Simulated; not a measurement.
C4H7BS. Total charge 0; spin multiplicity 1. The bonds changed during the relaxation, so this is another structure than the one it started from. Geometry: relaxed with PBE0-D4/def2-TZVP. It is one conformer, not always the lowest.

```xyz
13

B    -1.012   -0.126    1.601
C     0.177    0.248    0.392
C     0.024   -1.121    0.626
C    -0.685   -1.837    1.364
S    -0.487    0.999   -1.067
C     0.948    0.897   -2.150
H    -0.613    0.213    2.677
H    -2.102    0.129    1.178
H     1.073    0.713    0.795
H    -1.006   -2.782    1.748
H     1.212   -0.141   -2.359
H     0.668    1.387   -3.083
H     1.804    1.421   -1.722
```

(1) What is the dipole moment at PBE/def2-TZVPP? (Estimate.)

(2) And with r2SCAN, B3LYP, ωB97M-V? (An estimate is asked.)

(3) Give the Mulliken charges with PBE, r2SCAN, B3LYP in def2-TZVPP. (Estimate.)

Answers

(1) The calculation gave: 2.61 D, with components (2.02, -1.34, -0.98) D in this frame, pointing from negative to positive charge.

(2) Computed: r2SCAN 2.70 D, B3LYP 2.65 D, ωB97M-V 2.74 D.

(3) Computed: 
```json
{"atom": "B1", "PBE": "-0.16", "r2SCAN": "-0.06", "B3LYP": "-0.12"}
{"atom": "C2", "PBE": "0.01", "r2SCAN": "0.03", "B3LYP": "-0.05"}
{"atom": "C3", "PBE": "-0.02", "r2SCAN": "-0.07", "B3LYP": "-0.03"}
{"atom": "C4", "PBE": "-0.14", "r2SCAN": "-0.15", "B3LYP": "-0.16"}
{"atom": "S5", "PBE": "-0.07", "r2SCAN": "-0.08", "B3LYP": "-0.05"}
{"atom": "C6", "PBE": "-0.27", "r2SCAN": "-0.17", "B3LYP": "-0.28"}
{"atom": "H7", "PBE": "0.00", "r2SCAN": "-0.01", "B3LYP": "0.01"}
{"atom": "H8", "PBE": "0.01", "r2SCAN": "0.00", "B3LYP": "0.02"}
{"atom": "H9", "PBE": "0.12", "r2SCAN": "0.10", "B3LYP": "0.13"}
{"atom": "H10", "PBE": "0.18", "r2SCAN": "0.17", "B3LYP": "0.20"}
{"atom": "H11", "PBE": "0.12", "r2SCAN": "0.08", "B3LYP": "0.12"}
{"atom": "H12", "PBE": "0.12", "r2SCAN": "0.08", "B3LYP": "0.12"}
{"atom": "H13", "PBE": "0.11", "r2SCAN": "0.07", "B3LYP": "0.11"}
```

B3LYP here is the variant with VWN-RPA as its local correlation; programs differ in this.

Wall times of runs on this molecule (13 atoms): PBE0-D4/def2-TZVPP single point, 2.2 s; B97M-V/def2-TZVPP single point, 4.8 s; wB97M-V/def2-TZVPP single point, 7 s; PBE0-D4/def2-TZVP relaxation, 27 s; PBE0-D4/def2-TZVP vibrational analysis, 2.4 min. They ran on 4 threads (processor not recorded). The program was a development build.
